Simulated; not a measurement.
`C[Si]([SiH3])(Cl)Cl` + `[CH3][GaH][Cl]` → `C[Si](Cl)(Cl)Cl` + `[CH3][GaH][SiH3]`  (redistribution)

Computed with an electronic-structure code on PBE0-D4/def2-TZVP structures; ΔE is electronic, products minus reactants. CBS: MP2 limit from def2 TZ/QZ plus the TZ coupled-cluster correction, frozen cores. DFT in def2-TZVPP. HSE06 is defined as in plane-wave codes. For Ga outer-core shells are correlated without core-valence functions, which leaves a few kJ/mol of doubt a bond. Scalar relativity is left out up to krypton.

```tsv
level	ΔE (kJ/mol)
r2SCAN0-D4	22.6
r2SCAN0	22.3
HSE06	22.6
HF/def2-TZVPP	33.4
```

Q: What does CCSD(T)/CBS give? (Best estimate.)

A: the program gave: +21.3 kJ/mol. The listed levels differ from it by 1.3, 1.0, 1.3, 12.1 kJ/mol.

Largest T1 diagnostic among the species: 0.012.

In def2-TZVPP, CCSD(T) changes the Hartree–Fock value by −11.2 kJ/mol (the triples alone add −0.6 kJ/mol) and MP2 changes it by −13.4 kJ/mol. Leaving LDA and LC-ωPBE aside and taking each functional with its dispersion term where it has one, the values, not all of them listed here, spread over 8.4 kJ/mol, from ωB97M-V to BHLYP-D4. LDA lies −3.6 kJ/mol from PBE without D4.

CCSD(T)/CBS has its own doubt, a few kJ/mol and more with outer-core shells, so smaller differences from it don't rank the levels.

Wall times of runs on species here (7 to 11 atoms): LC-wPBE/def2-TZVPP single point, 2.4 s on 2 threads; r2SCAN0-D4/def2-TZVPP single point (4 runs), 4.7 to 7.5 s each on 2 to 4 threads; wB97M-V/def2-TZVPP single point (4 runs), 10 to 16 s each on 2 to 4 threads; PBE0-D4/def2-TZVP vibrational analysis (4 runs), 74 s to 3.2 min each on 2 to 4 threads. The processor wasn't recorded. The program was a development build.
